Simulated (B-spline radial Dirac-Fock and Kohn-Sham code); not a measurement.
# Subshell photoionisation cross sections of Hs⁶⁺ against photon energy

System: the Hs⁶⁺ ion in the configuration [Rn] 5f14 6d2 (predicted ground configuration).

Input file task.json (cfg lists n, l and occupation; rrms is the nuclear radius in fm):

```json
{"items": [{
  "Z": 108,
  "q": 6,
  "cfg": [[1, 0, 2], [2, 0, 2], [2, 1, 6], [3, 0, 2], [3, 1, 6], [3, 2, 10], [4, 0, 2], [4, 1, 6], [4, 2, 10], [4, 3, 14], [5, 0, 2], [5, 1, 6], [5, 2, 10], [5, 3, 14], [6, 0, 2], [6, 1, 6], [6, 2, 2]],
  "A": 269,
  "rrms": 5.9666,
  "do": ["binding", "quiet", "photo"],
  "hv": [33.3, 40.3, 52.9, 59.9, 62.5, 82.9, 115.0, 196.0, 256.0, 521.0, 763.0, 992.0, 1520.0, 2710.0, 4470.0, 17700.0, 20200.0, 21300.0, 22100.0, 23100.0, 26400.0, 31400.0, 56600.0, 95900.0]
}]}
```

Run with: `python xray_run.py task.json out`

The computed values come from an atomic code on a B-spline grid: independent-particle photoionisation in a Dirac-Hartree-Slater potential with a Latter tail, all multipoles, thresholds from Dirac-Fock ΔSCF. Values are in kb; a dash marks an energy below the computed threshold.

```
hν (eV)     2s   3d5/2   4p1/2    4d3/2     5d3/2
    521      –       –       –        –      90.1
    763      –       –       –        –      90.5
    992      –       –       –        –      79.8
   1520      –       –       –        –      52.6
   2710      –       –    8.59     90.3      22.0
   4470      –       –    6.93     36.0      8.38
  17700      –    4.95    1.05     1.06     0.254
  20200      –    3.18   0.820    0.709     0.171
  21300      –    2.65   0.741    0.603     0.146
  22100      –    2.34   0.690    0.538     0.131
  23100      –    2.01   0.633    0.469     0.114
  26400      –    1.27   0.485    0.308    0.0752
  31400      –   0.690   0.339    0.177    0.0434
  56600   1.03  0.0819  0.0918   0.0245   0.00613
  95900  0.348  0.0115  0.0259  0.00392  0.000989
```

At 95900 eV the multipoles beyond E1 give 2.6 % of 2s, 52.0 % of 3d5/2, 18.9 % of 4p1/2, 47.7 % of 4d3/2, 47.4 % of 5d3/2.

Run: 11 s of CPU time on 1 thread of Intel(R) Xeon(R) Platinum 8488C (shared host), peak memory 0.47 GiB.
